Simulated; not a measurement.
Species: the roentgenium ion Rg95+. Configuration: [Ne] 3s2 3p4 (not the ground configuration). Method: scalar-relativistic Kohn-Sham, PBE, spin-polarised, spherical densities, point nucleus; open shells are filled with parallel spins first (spin-orbit coupling, left out, can overturn this in heavy ions); computed with a radial shooting solver on a logarithmic mesh with Libxc functionals.

Local quantities along the radius. ELF = 1/(1 + alpha^2) is the electron localisation function; alpha = (tau - tau_W)/tau_unif compares the Pauli kinetic energy density with that of the uniform gas (summed over spins). tau is taken from the large components.

r (bohr)	ELF	alpha
0.0005009	1.000	0.009123
0.0006217	1.000	0.01062
0.0007654	1.000	0.01244
0.0009499	1.000	0.01489
0.001179	1.000	0.01815
0.001452	1.000	0.02243
0.001802	0.999	0.02872
0.002218	0.999	0.03760
0.002753	0.997	0.05171
0.003389	0.995	0.07346
0.004207	0.988	0.1116
0.005221	0.969	0.1799
0.006428	0.917	0.3009
0.007978	0.779	0.5320
0.009822	0.554	0.8976
0.01219	0.364	1.322
0.01501	0.331	1.422
0.01863	0.458	1.087
0.02312	0.668	0.7045
0.02846	0.800	0.5003
0.03533	0.832	0.4499
0.04349	0.738	0.5957
0.05398	0.395	1.237
0.06646	0.194	2.041
0.08249	0.407	1.206
0.1024	0.787	0.5205
0.126	0.862	0.4008
0.1564	0.769	0.5482
0.1926	0.432	1.147
0.239	0.063	3.853
0.2943	0.002	20.25
0.3653	0.000	209.8

On this mesh the ELF has minima near r = 0.014, 0.066 bohr, which separate the shells, and maxima near 0.035 (0.83), 0.13 (0.86).

Run time: the calculation behind this took 0.21 s of wall time on one thread of Arm Neoverse N1. The host was shared with other jobs.
